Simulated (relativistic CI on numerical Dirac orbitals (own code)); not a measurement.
## Sensitivity of the levels of Bh⁴⁹⁺ to α and to the nuclear radius

Method of calculation: Dirac-Coulomb-Breit CI, orbitals from a KLI potential per configuration, derivatives by finite differences, unscaled Slater integrals, QED left out (own radial code, finite nucleus).

CI space (outside the closed core [Ar] 3d10 4s2): 4p⁶4d¹⁰4f¹², 4p⁶4d⁹4f¹³, 4p⁶4d¹⁰4f¹¹5s, 4p⁶4d⁸4f¹⁴, 4p⁶4d¹⁰4f¹⁰5s², 4p⁶4d¹⁰4f¹¹5p, 4p⁵4d¹⁰4f¹³, 4p⁶4d¹⁰4f¹¹5d. Levels of other configurations are missing.

With x = (α/α₀)² − 1 an excitation energy changes as ω = ω₀ + qx; K = 2q/ω₀ is the relative enhancement. Terms are leading LS components, so labels can repeat. The field-shift factor is F = δν/δ⟨r²⟩ for the transition from the lowest level.

Lowest level 4p⁶4d¹⁰4f¹² ³H6.

```tsv
Level	ω₀ (cm⁻¹)	q (cm⁻¹)	F (GHz/fm²)
4p⁶4d¹⁰4f¹² ³F4	15476	-868.1	0.501
4p⁶4d¹⁰4f¹² ¹D2	77497	3215	4.8
4p⁶4d¹⁰4f¹² ³P0	178258	11000	12.7
4p⁶4d¹⁰4f¹² ³H5	229057	217600	62.6
4p⁶4d¹⁰4f¹² ¹G4	249203	218500	63.8
4p⁶4d¹⁰4f¹² ³F3	254869	219800	64.3
4p⁶4d¹⁰4f¹² ³P2	309676	221000	67.8
4p⁶4d¹⁰4f¹² ¹I6	322540	210600	66.6
4p⁶4d¹⁰4f¹² ³P1	346984	222100	69.9
4p⁶4d¹⁰4f¹² ³H4	475777	437000	127
4p⁶4d¹⁰4f¹² ¹D2	528955	435200	129
4p⁶4d¹⁰4f¹² ¹S0	658256	432000	136
4p⁶4d¹⁰4f¹¹5s ⁵I°8	3122496	-3.996e+06	21700
```

At this charge energies of transitions that change n are usually good to better than 1 %, and those within a shell (Δn = 0) to a few per cent.

(1) Which transition from the lowest level has the largest |K|?

## Answers

(1) 4p⁶4d¹⁰4f¹¹5s ⁵I°8 at 3122496 cm⁻¹, K = -2.56.
